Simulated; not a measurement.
A set of 12 reactions (group exchange), with CCSD(T)/CBS values in kJ/mol:

```
                                                                       reaction      ΔE
                         `N=[C](O)[AlH][F]` + `C=O` → `O=[CH][AlH][F]` + `N=CO`     4.4
`C=C[SiH2]N[SiH](Cl)Cl` + `C[SiH](O)O` → `O[SiH](O)C[SiH](Cl)Cl` + `C=C[SiH2]N`    54.9
                              `C[SiH2][SiH2]Cl` + BH₃ → `B[SiH2][SiH2]Cl` + CH₄     9.4
                                `OBC(F)Cl` + `C[SiH3]` → `FC(Cl)C[SiH3]` + `BO`    36.4
                                `CC[AsH]C` + `C[SiH3]` → `C[AsH]C[SiH3]` + `CC`    -3.1
                      `N=[CH][GeH2][CH2]Cl` + CH₄ → `[CH3][GeH2][CH]=N` + `CCl`    -3.4
                           `C=[C](Cl)[AlH][F]` + BH₃ → `B[C](=C)[AlH][F]` + HCl   -77.6
               `FCO[SiH2][SiH3]` + `F[SiH2]F` → `F[SiH](F)[SiH3]` + `FCO[SiH3]`     6.9
                  `[F][Zn][CH2]BCl` + `C=C(O)O` → `C=C(O)BCl` + `O[CH2][Zn][F]`   101.7
                                   `FC[SiH](F)S` + CH₃OH → `OC[SiH](F)CF` + H₂S    78.3
                                   `[OH][K]` + `CC(=O)I` → `[K][I]` + `CC(=O)O`  -212.4
                    `N=C(N)[SiH2]Cl` + `N[SiH3]` → `N=C(N)[SiH2]N` + `[SiH3]Cl`    -5.2
```

Program: an electronic-structure code. Geometries: PBE0-D4/def2-TZVP. ΔE: electronic, gas phase. CBS: MP2 limit from def2 TZ/QZ plus the TZ coupled-cluster correction, frozen cores. This one scheme is used for every species. DFT in def2-TZVPP. B3LYP here is the variant with VWN-RPA as its local correlation; programs differ in this. def2 core potentials past Kr. For As, Ge, I, K outer-core shells are correlated without core-valence functions, which leaves a few kJ/mol of doubt a bond. Scalar relativity is left out up to krypton. One conformer a species, not always the lowest. Close contacts that the SMILES don't draw, and that count in the energies: Cl···B 2.28 Å in `B[SiH2][SiH2]Cl`.

Question: Give the mean, mean absolute and largest difference (level minus CCSD(T)/CBS, kJ/mol) for: PBE-D4, r2SCAN-D4, PBE0-D4, B3LYP-D4, ωB97X-V, ωB97M-V, B2PLYP, PBE, HF/def2-TZVPP, MP2/def2-TZVPP, MP2/def2-QZVPP, HF/CBS(def2), MP2/CBS(def2), CCSD/CBS(def2). (An estimate is asked.)

Answer: Computed: 
| level | mean | mean absolute | largest |
| --- | --- | --- | --- |
| PBE-D4 | -2.0 | 5.6 | -27.1 |
| r2SCAN-D4 | -0.7 | 3.6 | -11.9 |
| PBE0-D4 | -2.9 | 5.0 | -22.4 |
| B3LYP-D4 | -0.3 | 2.4 | -7.2 |
| ωB97X-V | -2.4 | 4.2 | -29.4 |
| ωB97M-V | -2.3 | 3.8 | -25.0 |
| B2PLYP | -0.4 | 2.5 | -10.4 |
| PBE | -2.5 | 5.8 | -25.1 |
| HF/def2-TZVPP | -3.4 | 14.8 | -93.3 |
| MP2/def2-TZVPP | 0.8 | 2.7 | 9.1 |
| MP2/def2-QZVPP | 1.9 | 2.4 | 7.3 |
| HF/CBS(def2) | -2.7 | 14.4 | -85.0 |
| MP2/CBS(def2) | 2.4 | 2.8 | 10.4 |
| CCSD/CBS(def2) | -0.5 | 2.3 | -11.6 |

The largest T1 diagnostic in the set is 0.016, for `O[CH2][Zn][F]` (customary mark 0.02).

CCSD(T)/CBS is a level of theory with its own doubt, and the functionals carry their triple-zeta basis error, so these figures describe this set and don't rank the functionals.

Wall-clock times of runs on species here (2 to 14 atoms): PBE-D4/def2-TZVPP single point (45 runs), 0.2 to 14 s each on 2 to 4 threads, plus one NVIDIA H100 GPU for 2 of the runs; B3LYP-D4/def2-TZVPP single point (45 runs), 0.25 to 14 s each on 2 to 4 threads, plus one NVIDIA H100 GPU for 2 of the runs; B97M-V/def2-TZVPP single point (36 runs), 0.55 to 21 s each on 2 to 4 threads; CCSD(T)/def2-QZVPP single point (16 runs), 0.95 s to 9.2 min each on 2 to 4 threads, plus one NVIDIA H100 GPU for 2 of the runs; PBE0-D4/def2-TZVP relaxation (45 runs), 0.6 to 97 s each on 2 to 4 threads, plus one NVIDIA H100 GPU for 2 of the runs; PBE0-D4/def2-TZVP vibrational analysis (36 runs), 1.5 s to 7.8 min each on 2 to 4 threads. They ran on various AMD EPYC, Arm Neoverse and Intel Xeon processors (where recorded). Some hosts and some GPUs were shared, and the program was a development build.
